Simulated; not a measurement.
Basis-set extrapolation for `OC(=S)O[SiH3]` (PBE0-D4/def2-TZVP geometry, frozen core). Multiplicity 1, RHF reference.

```
                      def2-TZVPP   def2-QZVPP
                 HF  -876.532801  -876.561904
    MP2 correlation    -0.919665    -0.993020
CCSD(T) correlation    -0.994368      not run
```

Energies in hartree. Use E(X) = E(∞) + A·exp(−7.88·√X) for Hartree–Fock and E(X) = E(∞) + B·X^(−2.97) for correlation, with X = 3 and 4, and add CCSD(T) minus MP2 of the smaller set to the MP2 limit.

Problem. What is the CCSD(T) energy at the basis-set limit?

Solution. HF limit: -876.561904 + (-0.029103) × 0.13774 = -876.56591. MP2 limit: -0.993020 + (-0.073355) × 0.74074 = -1.04736. Higher-order term: -0.994368 − (-0.919665) = -0.07470. Total: -877.68797 hartree, 100.9 kcal/mol below CCSD(T)/def2-TZVPP.

Wall-clock times of runs on this molecule (9 atoms): PBE0-D4/def2-TZVPP single point, 3.2 s; CCSD(T)/def2-TZVPP single point, 2 min. They ran on 4 threads of Arm Neoverse V1. The hosts were shared with other jobs. The program was a development build.
